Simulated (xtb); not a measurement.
rhenium atom (Re), sextet (GFN-xTB shapes and energies of metal compounds can be far from the true ones).

Here is a job for xtb.
```
$ xtb mol.xyz --gfn 2 --uhf 5 --alpb methanol --json

# file mol.xyz
1

Re     0.00000000     0.00000000     0.00000000
```

Q: What total energy does GFN2-xTB with ALPB(methanol) give?

A: -3.0149 Eh
